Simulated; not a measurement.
`O[SiH](O)[CH2][GeH3]` + `[Cl][SnH3]` → `[Cl][SnH2][GeH3]` + `C[SiH](O)O`  (formal exchange of groups at a Ge–C bond)

Calculated with an electronic-structure code (gas phase, PBE0-D4/def2-TZVP geometries, no zero-point term in ΔE). CCSD(T)/CBS adds triple-zeta CCSD(T) − MP2 to the extrapolated MP2 energy (def2 sets, frozen cores). DFT in def2-TZVPP. B3LYP here is the variant with VWN-RPA as its local correlation; programs differ in this. Elements past krypton have def2 core potentials. For Ge, Sn outer-core shells are correlated without core-valence functions, which leaves a few kJ/mol of doubt a bond. Scalar relativity is left out up to krypton. Each species was taken in one conformer, which may not be the lowest.

**Question.** Is it downhill or uphill in electronic energy at CCSD(T)/CBS, and by how much? (An estimate is asked.)

**Answer.** Computed: Downhill: ΔE = -59.1 kJ/mol.

**Question.** What do these levels give: r2SCAN-D4, ωB97X-V, B3LYP, MP2/def2-TZVPP, HF/def2-QZVPP, CCSD/CBS(def2)? (Estimate.)

**Answer.** The calculation gave: r2SCAN-D4 -61.7, ωB97X-V -55.2, B3LYP -67.4, MP2/def2-TZVPP -52.8, HF/def2-QZVPP -57.6, CCSD/CBS(def2) -60.2 kJ/mol.

Largest T1 diagnostic among the species: 0.012.

The D4 term adds +3.8 kJ/mol with B3LYP and +2.0 kJ/mol with PBE0; it sums over pairs of atoms, weighted by their polarisabilities, and B3LYP, whose exchange is more repulsive, gets the larger term. In def2-TZVPP, CCSD(T) changes the Hartree–Fock value by +5.7 kJ/mol (the triples alone add +1.1 kJ/mol) and MP2 changes it by +3.9 kJ/mol.

Wall times of runs on species here (5 to 13 atoms): PBE0-D4/def2-TZVPP single point (4 runs), 1.1 to 2.9 s each on 2 to 4 threads, plus one NVIDIA H100 GPU for one of the runs; PBE0-D4/def2-TZVP vibrational analysis (3 runs), 15 s to 1.9 min each on 2 to 4 threads. They ran on AMD EPYC 7R13 or Arm Neoverse V1 (where recorded). Some hosts and some GPUs were shared, so the times are rough. The program was a development build.
